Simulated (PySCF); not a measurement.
Species: [RuCp(CO)2(H2O)]+, C₇H₇O₃Ru (charge +1 and singlet state).
Bonds: Ru1–C2, Ru1–C3, Ru1–C4, Ru1–C5, Ru1–C6, Ru1–C12, Ru1–C14, Ru1–O16, C2–C3, C2–C6, C3–C4, C4–C5, C5–C6, C12–O13, C14–O15. Hydrogens: H7 on C2; H8 on C3; H9 on C4; H10 on C5; H11 on C6; H17, H18 on O16.

Computed, not measured: PBE0-D3(BJ)/def2-SVP geometry optimisation, gas phase, def2 core potentials past Kr in PySCF.

Problem. List the bond lengths, angles and torsions at this level.

Solution. 
```tsv
bond	length (Å)
Ru1–C2, Ru1–C6	2.240
Ru1–C3, Ru1–C5	2.230
Ru1–C4	2.171
Ru1–C12, Ru1–C14	1.891
Ru1–O16	2.182
C2–C3, C5–C6	1.412
C2–C6, C3–C4, C4–C5	1.439
C2–H7 and 4 like bonds	1.090
C12–O13, C14–O15	1.137
O16–H17, O16–H18	0.966
```

Bonds in one row agree within 0.01 Å and their mean is given. A selection of angles:
```tsv
angle	degrees
C2–Ru1–C3	36.8
C2–Ru1–C4	63.1
C2–Ru1–C5	62.2
C2–Ru1–C12	152.4
C2–Ru1–C14	115.3
C2–Ru1–O16	94.7
C3–Ru1–C12	139.7
C3–Ru1–C14	91.6
C3–Ru1–O16	126.0
C4–Ru1–C12	102.6
C4–Ru1–O16	156.4
C12–Ru1–C14	90.2
C12–Ru1–O16	94.0
Ru1–C2–C3	71.2
C3–C2–C6	108.0
Ru1–C3–C4	68.7
Ru1–C4–C3	73.2
Ru1–C12–O13	175.9
H17–O16–Ru1	119.4
H18–O16–Ru1	119.3
```

Torsions: C2–Ru1–C4–C3 -36° (synclinal); C2–Ru1–C5–C4 -81° (synclinal).

The C–Ru distances run from 1.891 Å (Ru1–C14) to 2.240 Å (Ru1–C6), a spread of 0.349 Å. The 5 C–C bonds span 1.412 Å (C5–C6) to 1.443 Å (C2–C6), a spread of 0.031 Å. Ru1 (ruthenium bonded to 7 C and O) has angles from 36.8° to 156.4°. O16 (oxygen bonded to Ru and 2 H) is pyramidal (angles 119.4°, 119.3° and 106.7°, sum 345.4°, 0.27 Å off the plane of its three neighbours).

Point group: Cs (every atom within 0.08 Å of its image). PBE0-D3(BJ)/def2-SVP frequencies: not computed here.

Time and hardware: the PBE0-D3(BJ)/def2-SVP geometry optimisation behind this (18 atoms in its input) took 5.5 min of wall time on one thread of Arm Neoverse V1, with a peak memory of 1 GiB. The host was shared with other jobs, which can slow a run.
